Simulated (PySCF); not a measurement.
Cl₂Mn, sextet, geometry from GFN2-xTB (such geometries of metal compounds can be far from the true shape).

PySCF was given this input:
```python
from pyscf import gto, scf, dft

mol = gto.Mole()
mol.atom = '''
    Mn    0.000000    0.000000    0.000000
    Cl    0.000000    0.000000    1.976145
    Cl   -0.000000   -0.000000   -1.976145
'''
mol.basis = 'aug-cc-pvdz'
mol.charge = 0
mol.spin = 5
mol.verbose = 4
mol.build()

mf = dft.UKS(mol)
mf.xc = 'lda,vwn'
mf = mf.density_fit(auxbasis='def2-universal-jkfit')
mf.kernel()
```

Q: What does this run give for the HOMO energy, total energy, Mulliken (on the basis functions themselves) charges in atom order, number of basis functions?

A: 
HOMO energy: -6.47 eV
total energy: -2066.2422 Eh
Mulliken (on the basis functions themselves) charges in atom order: Mn1 0.07, Cl2 -0.03, Cl3 -0.03
number of basis functions: 113

These values belong to the state on which the SCF converged, which isn't shown to be the lowest. Mulliken charges are unreliable with diffuse functions such as those of this basis, so the small charge on Mn doesn't mean that the Mn–Cl bonds are nearly non-polar.
